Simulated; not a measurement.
Reactions of `BB[O][AlH2]`.

Computed with an electronic-structure code on PBE0-D4/def2-TZVP structures; ΔE is electronic, products minus reactants. CCSD(T)/CBS is the MP2 limit (def2-TZVPP, def2-QZVPP) plus CCSD(T) − MP2 in def2-TZVPP, frozen cores. This one scheme is used for every species. Double bonds are as drawn, so ΔE can hold a change between cis and trans. DFT in def2-TZVPP. B3LYP here is the variant with VWN-RPA as its local correlation; programs differ in this. For Ge outer-core shells are correlated without core-valence functions, which leaves a few kJ/mol of doubt a bond. Scalar relativity is left out up to krypton. One conformer a species, not always the lowest.

```tsv
reaction	HF/CBS(def2) (kJ/mol)	B3LYP-D4 (kJ/mol)	CCSD/CBS(def2) (kJ/mol)	CCSD(T)/CBS(def2) (kJ/mol)
`BB[O][AlH2]` + `C[SiH](O)F` → `BBO[SiH](C)F` + `[OH][AlH2]`	5	4	2	1
`BB[O][AlH2]` + `COC[SiH2]O` → `BBCOC` + `O[SiH2][O][AlH2]`	-42	-26	-31	-28
`BB[O][AlH2]` + `N=C(N)O` → `N=C(O)[NH][AlH2]` + `BBO`	42	33	30	27
`BB[O][AlH2]` + `CC(=O)C(C)C` → `BBC(C)=O` + `CC(C)[O][AlH2]`	192	169	183	180
`BB[O][AlH2]` + GeH₄ → `B[BH][GeH3]` + `[OH][AlH2]`	144	118	114	112
`BB[O][AlH2]` + `N[SiH2]S` → `N[SiH2][S][AlH2]` + `BBO`	26	13	10	6
`BB[O][AlH2]` + `C/C=C/N` → `C/C=C\[NH][AlH2]` + `BBO`	51	35	35	32
`BB[O][AlH2]` + `NC#C[SiH3]` → `[AlH2][NH]C#C[SiH3]` + `BBO`	40	31	30	28
`BB[O][AlH2]` + `[SiH3]S` → `[AlH2][S][SiH3]` + `BBO`	27	18	13	10
`BB[O][AlH2]` + `C=C=C=N` → `C=C=C=[N][AlH2]` + `BBO`	28	21	26	24
```

Largest T1 diagnostic: 0.019, for `BBC(C)=O`.

Wall times of runs on species here (5 to 16 atoms): PBE0-D4/def2-TZVPP single point (25 runs), 0.7 to 5.5 s each on 2 to 4 threads, plus one NVIDIA H100 GPU for one of the runs; PBE0-D4/def2-TZVP vibrational analysis (21 runs), 17 s to 4.1 min each on 2 to 4 threads. They ran on various AMD EPYC, Arm Neoverse and Intel Xeon processors (where recorded). Some hosts and some GPUs were shared, so the times are rough. The program was a development build.
